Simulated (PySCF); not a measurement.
**AtO: energy against distance**

Set-up: PySCF, scalar-relativistic core potentials, basis sets At aug-cc-pVDZ-PP with ECP60, O aug-cc-pVDZ. Energies in eV from At + O in their ground configurations at the same level. State: ²Π (doublet), unpaired electrons π ↑.

Curves on a restricted Hartree–Fock reference rise too fast on stretching and do not dissociate correctly.

```csv
R (Å),ROHF-MP2
1.740,-0.345
1.821,-1.021
1.902,-1.434
1.962,-1.606
2.023,-1.684
2.084,-1.689
2.165,-1.609
2.266,-1.414
2.387,-1.101
2.549,-0.632
```

Question: Put a parabola through the three lowest points of the ROHF-MP2 curve and estimate Re, k and ωe (reduced mass 14.86 u; 1 eV/Å² = 0.16022 mdyn/Å; ωe = 1302.8·√(k/μ) cm⁻¹).

Answer: Through R = 2.023, 2.084, 2.165 Å the second-order coefficient is 7.53 eV/Å², so Re ≈ 2.059 Å, k ≈ 2.41 mdyn/Å and ωe ≈ 525 cm⁻¹. A polynomial fit of higher order to the unrounded ROHF-MP2 energies gives Re = 2.057 Å, k = 2.77 mdyn/Å, ωe = 562 cm⁻¹; anharmonicity and rounding make the difference.

The higher-order fit for each curve: ROHF-MP2: Re = 2.057 Å, ωe = 562 cm⁻¹, De = 1.69 eV.

Correlated steps freeze 5 core orbitals. Correlated levels converge slowly with the basis: in double zeta they bind strong bonds too weakly, by up to about 1 eV, and carry superposition errors of some tenths. These are scalar-relativistic numbers at best; spin–orbit coupling would shift them, the dissociation energy most. The state is the lowest determinant that a PBE0 search found; another state may lie lower at other levels.
